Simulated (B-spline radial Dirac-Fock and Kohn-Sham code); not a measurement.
## Magnetic form factor of the 6d shell of No

System: the No atom, configuration [Rn] 5f14 6d1 7s1 (not the ground configuration).

Model: relativistic Hartree-Fock (Dirac-Fock) wave functions, averaged over the configuration. Program: a radial finite-basis atomic code. ⟨j_K⟩ is the integral of the 6d radial density with the spherical Bessel function j_K(4πsr), s = sin θ/λ.

| s (Å⁻¹) | ⟨j0⟩ | ⟨j2⟩ | ⟨j4⟩ |
| --- | --- | --- | --- |
| 0 | 1.0000 | 0.0000 | 0.0000 |
| 0.08 | 0.2922 | 0.1865 | 0.0536 |
| 0.1 | 0.1766 | 0.1787 | 0.0728 |
| 0.12 | 0.1041 | 0.1585 | 0.0832 |
| 0.15 | 0.0434 | 0.1243 | 0.0855 |
| 0.18 | 0.0130 | 0.0947 | 0.0793 |
| 0.21 | -0.0019 | 0.0713 | 0.0704 |
| 0.26 | -0.0102 | 0.0433 | 0.0554 |
| 0.31 | -0.0097 | 0.0250 | 0.0426 |
| 0.37 | -0.0055 | 0.0114 | 0.0303 |
| 0.45 | -0.0001 | 0.0022 | 0.0183 |
| 0.54 | 0.0033 | -0.0012 | 0.0093 |
| 0.65 | 0.0039 | -0.0010 | 0.0031 |
| 0.78 | 0.0023 | 0.0006 | 0.0001 |
| 0.94 | 0.0004 | 0.0018 | -0.0003 |
| 1.13 | -0.0004 | 0.0016 | 0.0005 |
| 1.36 | -0.0001 | 0.0007 | 0.0011 |

Radial moments of the shell: ⟨r²⟩ = 33.39, ⟨r⁴⟩ = 2553, ⟨r⁶⟩ = 340700 in powers of bohr.

Values without a named source are computed, but for edge energies of neutral atoms, which are taken from tables.
